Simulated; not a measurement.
Geometry optimisation, RKS PBE0-D4/STO-3G.

Input:

```yaml
crystal:
  periodic: [false, false, false]
  atoms:
    - { symbol: B, position_ang: [0.6523, -1.8014, -1.6041] }
    - { symbol: C, position_ang: [0.6313, -0.7362, -0.3936] }
    - { symbol: F, position_ang: [0.02011, 0.37443, -0.8713] }
    - { symbol: Al, position_ang: [2.50848, -0.25205, -0.03298] }
    - { symbol: C, position_ang: [-0.14604, -1.27559, 0.82108] }
    - { symbol: B, position_ang: [-0.3708, -0.1489, 1.97467] }
    - { symbol: "N", position_ang: [0.18982, -0.33648, 3.34977] }
    - { symbol: H, position_ang: [1.6492, -2.1769, -2.0597] }
    - { symbol: H, position_ang: [-0.4227, -2.0665, -2.0518] }
    - { symbol: H, position_ang: [3.11532, 1.20016, -0.23126] }
    - { symbol: H, position_ang: [3.54088, -1.42575, 0.57837] }
    - { symbol: H, position_ang: [-1.15479, -1.58527, 0.5245] }
    - { symbol: H, position_ang: [0.39752, -2.1662, 1.32127] }
    - { symbol: H, position_ang: [-0.9572, 0.82771, 1.73935] }
    - { symbol: H, position_ang: [-0.01852, 0.49506, 3.91045] }
    - { symbol: H, position_ang: [1.22713, -0.36088, 3.30063] }
basis:
  gaussian: { orbitals: STO-3G }
hamiltonian:
  xc: pbe0
  dispersion: d4
relax:
  f_tol: 0.015
  max_steps: 40
```

Launched with:

```bash
$ dft run input.yaml --threads 1 --pin off --max-ram 2048MiB --backend cpu --events-out ev --progress --plain --runs-dir out
```

Task: Where does it end, and by what steps?

Result: It converged. Limits of this set-up: minimal basis. After 34 steps the energy has fallen by 3.648 eV; H9 moved furthest, 2.23 Å. Joined: B1–Al4, Al4–N7.

```tsv
step	energy less start (eV)	largest force component (eV/Å)	accepted
0	0.0000	3.522	yes
2	-1.4406	2.086	yes
4	-1.7559	0.865	yes
6	-1.8982	1.005	yes
8	-2.1032	0.526	yes
10	-2.2504	0.669	yes
12	-2.4313	0.774	yes
14	-2.6022	0.662	yes
16	-2.8107	0.732	yes
18	-3.2933	1.333	yes
20	-3.4952	0.548	yes
22	-3.5988	0.405	yes
24	-3.6313	0.276	yes
26	-3.6413	0.067	yes
28	-3.6451	0.063	yes
30	-3.6468	0.084	yes
32	-3.6477	0.029	yes
34	-3.6479	0.010	yes
```

```xyz
16
Properties=species:S:1:pos:R:3
B 1.219 -1.644 -0.885
C 0.006 -0.930 -0.476
F -0.649 0.010 -1.230
Al 1.926 0.036 0.358
C -0.819 -1.280 0.837
B -0.201 -0.267 1.830
N 1.224 -0.474 2.167
H 1.594 -2.529 -0.225
H 1.705 -1.415 -1.920
H 1.555 1.479 0.230
H 3.363 -0.377 0.479
H -1.888 -1.126 0.646
H -0.638 -2.335 1.076
H -0.667 0.764 2.135
H 1.614 0.117 2.932
H 1.516 -1.464 2.322
```

Whether the end is a true minimum wasn't checked by a vibrational analysis.

The run took 2.6 min on 1 thread of Arm Neoverse V2, with other jobs on the host, peak memory 0.18 GiB.
